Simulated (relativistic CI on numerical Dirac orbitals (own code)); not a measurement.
**Judd-Ofelt analysis for Md3+**

Computed by Dirac-Coulomb-Breit CI, KLI orbitals optimised for each configuration, QED by a radiative potential, valence Slater integrals scaled by 0.7 (own radial code, finite nucleus).

Configuration 5f12 alone, in intermediate coupling. Take Ω₂ = 0.82, Ω₄ = 5.04, Ω₆ = 0.84 (10⁻²⁰ cm²) and refractive index n = 1.66 as given. A_ED = 64π⁴e²ν³ n(n² + 2)²/[27h(2J + 1)] Σ Ω_λ |U^λ|², in Gaussian units with ν in cm⁻¹, and A_MD is n³ times the free-ion magnetic-dipole rate; a dash marks a rate that is forbidden or under 2 % of the level's free-ion decay.

Emitting level 1D_2 at 12002 cm⁻¹ (radiative decay alone: multiphonon quenching in a host is left out, and the level can lie too high or too low):

| To | ν (cm⁻¹) | U² squared | U⁴ squared | U⁶ squared | Free-ion A(M1) (s⁻¹) |
| --- | --- | --- | --- | --- | --- |
| 3H_6 | 12002 | 0.0000 | 0.0803 | 0.1558 | - |
| 3F_4 | 9091 | 0.7019 | 0.0030 | 0.0717 | - |

(1) Give the rates, branching ratios and the radiative lifetime.

## Answers

(1) The rates are:

| To | λ (nm) | A_ED (s⁻¹) | A_MD (s⁻¹) | β (%) |
| --- | --- | --- | --- | --- |
| 3H_6 | 833 | 559 | 0 | 65.4 |
| 3F_4 | 1100 | 295 | 0 | 34.6 |

τ_rad = 1.17e-03 s. Computed level positions enter as ν³, so measured ones would change the rates. For the strongest line (833 nm) and an assumed effective width Δλ = 21 nm (300 cm⁻¹), the Füchtbauer-Ladenburg formula σ = λ⁴A/(8πcn²Δλ) gives a peak emission cross-section of 0.62 × 10⁻²⁰ cm². The line to 3F_4 has a large U² element and is therefore hypersensitive to the surroundings through Ω₂.

Time and hardware: the calculation behind this needed 0.18 s of wall time on one thread (processor not recorded).
